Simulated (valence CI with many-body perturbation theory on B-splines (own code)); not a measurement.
## E1 line list for Bh LXXV

Level of theory: relativistic CI+MBPT: five valence electrons over a frozen Dirac-Fock core [Ar] 3d10, a basis of 11 s, 11 p, 10 d, 8 f, 5 g, 2 h functions for each j, with the one-electron correlation potential Σ1, the two-electron term Σ2, the three-electron term Σ3, Breit, model QED; selected CI, second order for the rest, scaled by the run's own slope (own B-spline code, finite nucleus).

No measured spectrum was set against this ion. As an estimate, large intervals hold to a few tenths of a per cent, small ones and those within an open d or f shell to about a per cent. Among the levels kept, up to 2200 cm⁻¹ of a level comes from second order outside the variational space, and about a tenth of that is noise between levels of different J, which matters for small intervals.

Lines 1 to 50 of 580 in falling wavelength, among levels below 1967.5 eV, chosen from the strongest by gf and those to the six lowest levels. Wavelengths and rates use the calculated energies. Electric multipoles are in the length gauge, E1 and E2 with the static RPA response of the core. Weak lines are less certain than strong ones. Lines between different terms over intervals too small for the method are left out, as are lines whose strength nearly cancels. Where a level lies close to another of its J and parity, the split of strength between their lines is uncertain. The highest levels of a list are the least certain.

Levels are named by their leading jj configuration (3d3/2^4 stands for four electrons in 3d with j = 3/2), which in mixed levels can hold well under half, so a name can repeat and another be missing. Letters in brackets count levels of one name in rising energy.

```
λ vac (Å)                               Upper                               Lower   A (s⁻¹)  S (a.u.) with core polarisation  S without
    127.7          (4s^2 4p1/2^2 5p1/2) J=1/2             (4s^2 4p1/2^2 5s) J=1/2  4.25e+10                         8.74e-02   8.86e-02
    75.83          (4s 4p1/2^2 4d3/2^2) J=5/2          (4s^2 4p1/2 4d3/2^2) J=3/2  2.45e+10                         3.17e-02   3.32e-02
    74.92      (4s 4p1/2^2 4d3/2 4f7/2) J=9/2  (4s^2 4p1/2 4d3/2 4f7/2) J=7/2 [b]  1.47e+10                         3.05e-02   3.19e-02
    72.19      (4s 4p1/2 4p3/2^2 4d3/2) J=9/2  (4s^2 4p1/2 4d3/2 4f5/2) J=7/2 [b]  2.42e+10                         4.49e-02   4.72e-02
    72.06      (4s 4p1/2^2 4p3/2 4d3/2) J=7/2  (4s^2 4p1/2 4p3/2 4d3/2) J=5/2 [b]  2.57e+10                         3.80e-02   4.00e-02
    71.88      (4s 4p1/2^2 4d3/2 4f5/2) J=9/2          (4s^2 4p3/2^2 4d3/2) J=7/2  1.90e+10                         3.48e-02   3.66e-02
    70.94      (4s 4p1/2^2 4d3/2 4d5/2) J=9/2  (4s^2 4p1/2 4p3/2 4f5/2) J=7/2 [b]  2.72e+10                         4.79e-02   5.03e-02
    69.80  (4s 4p1/2 4p3/2^2 4d3/2) J=7/2 [b]  (4s^2 4p1/2 4d3/2 4f5/2) J=5/2 [b]  2.17e+10                         2.91e-02   3.06e-02
    67.97          (4s 4p1/2^2 4p3/2^2) J=5/2          (4s^2 4p1/2^2 4f5/2) J=5/2  8.99e+09                         8.36e-03   8.79e-03
    67.92      (4s 4p1/2^2 4p3/2 4f5/2) J=9/2  (4s^2 4p1/2 4d3/2 4d5/2) J=7/2 [b]  3.86e+10                         5.96e-02   6.26e-02
    67.05      (4s 4p1/2^2 4p3/2 4d5/2) J=9/2      (4s^2 4p1/2 4p3/2 4d5/2) J=9/2  2.81e+10                         4.18e-02   4.40e-02
    66.30     (4s 4p1/2^2 4p3/2 4f7/2) J=11/2     (4s^2 4p1/2 4p3/2 4f7/2) J=11/2  3.15e+10                         5.44e-02   5.71e-02
    65.75  (4s 4p1/2^2 4p3/2 4d5/2) J=7/2 [a]  (4s^2 4p1/2 4p3/2 4d5/2) J=5/2 [b]  2.41e+10                         2.70e-02   2.84e-02
    65.53          (4s 4p1/2^2 4d5/2^2) J=9/2          (4s^2 4p1/2 4d5/2^2) J=9/2  3.24e+10                         4.51e-02   4.73e-02
    65.18  (4s 4p1/2^2 4d3/2 4f5/2) J=5/2 [a]  (4s^2 4p1/2 4d3/2 4f5/2) J=3/2 [a]  3.23e+10                         2.65e-02   2.77e-02
    65.04  (4s 4p1/2^2 4p3/2 4f7/2) J=9/2 [a]  (4s^2 4p1/2 4p3/2 4f7/2) J=9/2 [b]  2.57e+10                         3.49e-02   3.66e-02
    64.65          (4s 4p1/2^2 4d5/2^2) J=9/2          (4s^2 4p1/2 4d5/2^2) J=7/2  5.15e+10                         6.86e-02   7.21e-02
    64.57  (4s 4p1/2^2 4p3/2 4f7/2) J=9/2 [a]  (4s^2 4p1/2 4p3/2 4f7/2) J=7/2 [b]  2.62e+10                         3.48e-02   3.65e-02
    64.22          (4s 4p1/2^2 4p3/2^2) J=5/2          (4s^2 4p1/2 4p3/2^2) J=5/2  2.29e+10                         1.79e-02   1.89e-02
    64.19          (4s 4p1/2^2 4d3/2^2) J=3/2          (4s^2 4p1/2 4d3/2^2) J=5/2  6.47e+10                         3.38e-02   3.55e-02
    63.92     (4s 4p1/2^2 4p3/2 4f7/2) J=11/2  (4s^2 4p1/2 4p3/2 4f7/2) J=9/2 [a]  5.94e+10                         9.18e-02   9.62e-02
    63.84          (4s 4p1/2^2 4d5/2^2) J=5/2          (4s^2 4p1/2 4d5/2^2) J=5/2  4.33e+10                         3.34e-02   3.50e-02
    63.82      (4s 4p1/2^2 4p3/2 4f5/2) J=9/2      (4s^2 4p1/2 4p3/2 4f5/2) J=9/2  3.73e+10                         4.79e-02   5.03e-02
    63.75  (4s 4p1/2^2 4d3/2 4f5/2) J=3/2 [a]  (4s^2 4p1/2 4d3/2 4f5/2) J=5/2 [a]  6.58e+10                         3.37e-02   3.53e-02
    63.67      (4s 4p1/2^2 4p3/2 4d5/2) J=9/2  (4s^2 4p1/2 4p3/2 4d5/2) J=7/2 [a]  5.05e+10                         6.43e-02   6.75e-02
    63.46      (4s 4p1/2^2 4d3/2 4f7/2) J=5/2      (4s^2 4p1/2 4d3/2 4f7/2) J=3/2  3.82e+10                         2.89e-02   3.03e-02
    63.40  (4s 4p1/2^2 4p3/2 4f7/2) J=7/2 [a]  (4s^2 4p1/2 4p3/2 4f7/2) J=5/2 [a]  4.49e+10                         4.51e-02   4.73e-02
    63.40  (4s 4p1/2^2 4p3/2 4d5/2) J=5/2 [a]  (4s^2 4p1/2 4p3/2 4d5/2) J=5/2 [a]  3.95e+10                         2.98e-02   3.13e-02
    63.31          (4s 4p1/2^2 4d5/2^2) J=5/2          (4s^2 4p1/2 4d5/2^2) J=3/2  5.08e+10                         3.82e-02   4.01e-02
    63.14  (4s 4p1/2^2 4p3/2 4f7/2) J=7/2 [a]  (4s^2 4p1/2 4p3/2 4f7/2) J=7/2 [a]  2.84e+10                         2.82e-02   2.97e-02
    63.03  (4s 4p1/2^2 4p3/2 4f7/2) J=9/2 [a]  (4s^2 4p1/2 4p3/2 4f7/2) J=7/2 [a]  2.97e+10                         3.67e-02   3.84e-02
    62.90  (4s 4p1/2^2 4d3/2 4d5/2) J=7/2 [a]  (4s^2 4p1/2 4d3/2 4d5/2) J=7/2 [a]  3.94e+10                         3.88e-02   4.07e-02
    62.88  (4s 4p1/2^2 4p3/2 4f5/2) J=7/2 [a]  (4s^2 4p1/2 4p3/2 4f5/2) J=7/2 [a]  3.38e+10                         3.32e-02   3.49e-02
    62.88  (4s 4p1/2^2 4p3/2 4d3/2) J=5/2 [a]  (4s^2 4p1/2 4p3/2 4d3/2) J=5/2 [a]  3.97e+10                         2.92e-02   3.07e-02
    62.86      (4s 4p1/2^2 4p3/2 4f7/2) J=3/2  (4s^2 4p1/2 4p3/2 4f7/2) J=5/2 [b]  6.94e+10                         3.40e-02   3.57e-02
    62.83      (4s 4p1/2^2 4p3/2 4d3/2) J=7/2      (4s^2 4p1/2 4p3/2 4d3/2) J=7/2  4.13e+10                         4.05e-02   4.25e-02
    62.76  (4s 4p1/2^2 4d3/2 4f5/2) J=5/2 [a]  (4s^2 4p1/2 4d3/2 4f5/2) J=5/2 [a]  4.77e+10                         3.49e-02   3.66e-02
    62.65      (4s 4p1/2^2 4d3/2 4f7/2) J=9/2  (4s^2 4p1/2 4d3/2 4f7/2) J=7/2 [a]  3.42e+10                         4.15e-02   4.34e-02
    62.61      (4s 4p1/2^2 4d3/2 4f7/2) J=7/2  (4s^2 4p1/2 4d3/2 4f7/2) J=7/2 [a]  3.77e+10                         3.65e-02   3.83e-02
    62.60  (4s 4p1/2^2 4d3/2 4f5/2) J=7/2 [a]      (4s^2 4p1/2 4d3/2 4f5/2) J=9/2  4.39e+10                         4.26e-02   4.46e-02
    62.59          (4s 4p1/2^2 4p3/2^2) J=5/2          (4s^2 4p1/2 4p3/2^2) J=3/2  4.53e+10                         3.29e-02   3.45e-02
    62.36  (4s 4p1/2^2 4p3/2 4d5/2) J=5/2 [a]  (4s^2 4p1/2 4p3/2 4d5/2) J=3/2 [a]  5.02e+10                         3.61e-02   3.79e-02
    62.28      (4s 4p1/2^2 4d3/2 4d5/2) J=9/2      (4s^2 4p1/2 4d3/2 4d5/2) J=9/2  4.26e+10                         5.07e-02   5.33e-02
    62.16      (4s 4p1/2^2 4d3/2 4f7/2) J=5/2  (4s^2 4p1/2 4d3/2 4f7/2) J=5/2 [a]  3.56e+10                         2.53e-02   2.65e-02
    62.06      (4s 4p1/2^2 4d3/2 4f7/2) J=9/2  (4s^2 4p1/2 4d3/2 4f7/2) J=9/2 [a]  4.51e+10                         5.32e-02   5.58e-02
    62.03      (4s 4p1/2^2 4d3/2 4f7/2) J=7/2  (4s^2 4p1/2 4d3/2 4f7/2) J=9/2 [a]  3.94e+10                         3.71e-02   3.89e-02
    61.66  (4s 4p1/2^2 4p3/2 4f5/2) J=7/2 [b]  (4s^2 4p1/2 4d3/2 4d5/2) J=7/2 [b]  2.66e+10                         2.46e-02   2.58e-02
    61.30  (4s 4p1/2 4p3/2^2 4d3/2) J=7/2 [a]      (4s^2 4p1/2 4d3/2 4f5/2) J=9/2  4.11e+10                         3.74e-02   3.92e-02
    61.21          (4s 4p1/2^2 4d3/2^2) J=5/2          (4s^2 4p1/2 4d3/2^2) J=5/2  5.83e+10                         3.96e-02   4.15e-02
    61.07  (4s 4p1/2^2 4d3/2 4f5/2) J=5/2 [b]  (4s^2 4p1/2 4d3/2 4f5/2) J=7/2 [a]  6.20e+10                         4.18e-02   4.39e-02
```

The calculation behind this took 3.5 min of wall time on one thread of Intel Xeon 6975P-C (Granite Rapids). The host was shared with other jobs, which can slow a run.
